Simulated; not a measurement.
Start from `C=COC(=O)[SiH3]` and change one atom or group to get `C=COC=O`.

PBE0-D4/def2-TZVP geometries, multiplicity 1. Each molecule was computed in one conformer, which needn't be the lowest.

| property | `C=COC(=O)[SiH3]` |
| --- | --- |
| LUMO energy (ωB97M-V/def2-TZVPP) / eV | 0.96 |
| size of the dipole moment (PBE/def2-TZVPP) / D | 1.45 |
| HOMO–LUMO gap (PBE0/def2-TZVPP) / eV | 6.34 |
| HOMO–LUMO gap (PBE/def2-TZVPP) / eV | 4.22 |
| size of the dipole moment (ωB97M-V/def2-TZVPP) / D | 1.51 |
| HOMO energy (PBE0/def2-TZVPP) / eV | -7.53 |

Problem. Give the same properties after the change, and the shifts. (Best estimate.)

Solution. The calculation gave: 
```tsv
property	`C=COC=O`	shift
LUMO energy (ωB97M-V/def2-TZVPP) / eV	1.56	0.60
size of the dipole moment (PBE/def2-TZVPP) / D	1.67	0.22
HOMO–LUMO gap (PBE0/def2-TZVPP) / eV	6.95	0.61
HOMO–LUMO gap (PBE/def2-TZVPP) / eV	4.70	0.48
size of the dipole moment (ωB97M-V/def2-TZVPP) / D	1.70	0.19
HOMO energy (PBE0/def2-TZVPP) / eV	-7.64	-0.11
```

With PBE0 the HOMO falls by 0.11 eV and the LUMO rises by 0.50 eV, so the gap widens by about 0.61 eV. PBE moves the HOMO by -0.08 eV and ωB97M-V by -0.15 eV. Dipoles are sizes alone; their direction can turn.

Positive LUMOs are unbound, so they and the gaps depend on the basis.

Wall times of runs on species here (9 to 12 atoms): PBE0-D4/def2-TZVPP single point (2 runs), 3 to 3.6 s each on 2 to 4 threads; B97M-V/def2-TZVPP single point, 11 s on 2 threads; PBE0-D4/def2-TZVP relaxation (2 runs), 28 to 32 s each on 2 to 4 threads; PBE0-D4/def2-TZVP vibrational analysis, 2.3 min on 2 threads. The processor was Arm Neoverse V1. The hosts were shared with other jobs. The program was a development build.
